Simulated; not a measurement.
All-electron atom: Ta I in [Xe] 4f14 5d2.5 6s2 6p0.5 (fractional occupations, a model configuration).

Method: scalar-relativistic Kohn-Sham, LDA (Slater exchange, Perdew-Wang correlation), spin-polarised, spherical densities, finite nucleus; open shells are filled with parallel spins first (spin-orbit coupling, left out, can overturn this in heavy ions); Fermi nuclear charge, rms radius 5.3507 fm; computed with a radial shooting solver on a logarithmic mesh with Libxc functionals.

Energy parts (hartree):
| part | energy |
|---|---|
| total | -15593.0637 |
| kinetic | 17122.2588 |
| electron-nucleus | -38509.1544 |
| Hartree | 6099.6585 |
| exchange-correlation | -305.8266 |

Orbitals (lengths in bohr, moments of r in powers of bohr; <r^-3> diverges for s and p1/2):
| orbital | occ. | eigenvalue (hartree) | <r^2> | <r^-3> | <r> |
|---|---|---|---|---|---|
| 1s up | 1 | -2472.896 | 0.0004794 | - | 0.01868 |
| 1s down | 1 | -2472.896 | 0.0004794 | - | 0.01868 |
| 2s up | 1 | -424.9934 | 0.007385 | - | 0.07901 |
| 2s down | 1 | -424.9902 | 0.007385 | - | 0.07901 |
| 2p up | 3 | -372.6995 | 0.006087 | 18730 | 0.07059 |
| 2p down | 3 | -372.6968 | 0.006087 | 18730 | 0.07058 |
| 3s up | 1 | -97.38629 | 0.04805 | - | 0.2050 |
| 3s down | 1 | -97.38511 | 0.04805 | - | 0.2050 |
| 3p up | 3 | -81.82554 | 0.04871 | 4153 | 0.2050 |
| 3p down | 3 | -81.82426 | 0.04871 | 4153 | 0.2050 |
| 3d up | 5 | -63.60411 | 0.04041 | 537.2 | 0.1857 |
| 3d down | 5 | -63.60197 | 0.04041 | 537.2 | 0.1857 |
| 4s up | 1 | -19.87844 | 0.2380 | - | 0.4591 |
| 4s down | 1 | -19.87559 | 0.2380 | - | 0.4591 |
| 4p up | 3 | -14.76934 | 0.2710 | 961.5 | 0.4880 |
| 4p down | 3 | -14.76643 | 0.2710 | 961.5 | 0.4880 |
| 4d up | 5 | -8.22079 | 0.3178 | 105.9 | 0.5234 |
| 4d down | 5 | -8.21707 | 0.3176 | 105.9 | 0.5233 |
| 4f up | 7 | -0.98080 | 0.5235 | 17.26 | 0.6407 |
| 4f down | 7 | -0.97209 | 0.5160 | 17.35 | 0.6372 |
| 5s up | 1 | -2.76417 | 1.363 | - | 1.101 |
| 5s down | 1 | -2.73216 | 1.352 | - | 1.096 |
| 5p up | 3 | -1.53165 | 1.901 | 133.2 | 1.294 |
| 5p down | 3 | -1.48956 | 1.882 | 135.4 | 1.287 |
| 5d up | 2.5 | -0.20523 | 5.498 | 5.918 | 2.130 |
| 5d down | 0 | -0.15373 | 5.931 | 5.818 | 2.193 |
| 6s up | 1 | -0.25030 | 11.30 | - | 3.152 |
| 6s down | 1 | -0.21093 | 12.24 | - | 3.272 |
| 6p up | 0.5 | -0.08119 | 23.51 | 8.564 | 4.506 |
| 6p down | 0 | -0.05932 | 27.86 | 6.711 | 4.882 |
| 7s up | 0 | -0.01162 | 123.5 | - | 10.28 |
| 7s down | 0 | -0.00754 | 158.4 | - | 11.57 |

The highest occupied level is 6p up at -2.209 eV. The configuration is held as typed, so some empty levels lie below it. Summed over all electrons, <r^2> = 76.50 bohr^2, which gives a Langevin (diamagnetic) susceptibility term of -60.6 x 10^-6 cm^3/mol. The spin density at the nucleus is -0.493 e/bohr^3 (1s -0.093, 2s -0.431, 3s 0.061, 4s 0.268, 5s -8.071, 6s 7.773). Spin moment in Bohr magnetons: 3. The density falls to 0.001 e/bohr^3 at r = 4.99 bohr. The electron density at the nucleus is 1.389e+06 e/bohr^3 (large components only).

The calculation behind this needed 0.25 s of wall time on one thread (processor not recorded).
